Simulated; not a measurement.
Gas-phase electronic energies from the program, PBE0-D4/def2-TZVP geometries. CCSD(T)/CBS is the MP2 limit (def2-TZVPP, def2-QZVPP) plus CCSD(T) − MP2 in def2-TZVPP, frozen cores. This one scheme is used for every species. One conformer a species, not always the lowest.

Reaction (hydrogenolysis of a B–N bond): `[CH3][AlH][O]BN` + H₂ → `B[O][AlH][CH3]` + NH₃

```json
{"level": "SCS-MP2/def2-QZVPP", "ΔE (kcal/mol)": "23.3"}
{"level": "MP2/CBS(def2)", "ΔE (kcal/mol)": "24.7"}
```

**Question.** What does CCSD(T)/CBS give? (An estimate is asked.)

**Answer.** The program gave: +23.5 kcal/mol. The listed levels differ from it by -0.2, 1.2 kcal/mol.

Largest T1 diagnostic among the species: 0.013.

In def2-TZVPP, CCSD(T) changes the Hartree–Fock value by +3.1 kcal/mol (the triples alone add +0.8 kcal/mol) and MP2 changes it by +4.3 kcal/mol. The D4 term adds +1.3 kcal/mol with B3LYP and +0.7 kcal/mol with PBE0; it sums over pairs of atoms, weighted by their polarisabilities, and B3LYP, whose exchange is more repulsive, gets the larger term.

B3LYP here is the variant with VWN-RPA as its local correlation; programs differ in this.

CCSD(T)/CBS has its own doubt, a few kJ/mol and more with outer-core shells, so smaller differences from it don't rank the levels.

Wall-clock times of runs on species here (2 to 12 atoms): PBE0-D4/def2-TZVPP single point (4 runs), 0.05 to 3.3 s each; PBE0-D4/def2-TZVP relaxation (4 runs), 0.15 s to 3.1 min each. They ran on 2 to 4 threads of AMD EPYC 7R13 or Arm Neoverse V1 (where recorded). Some hosts were shared, so the times are rough. The program was a development build.
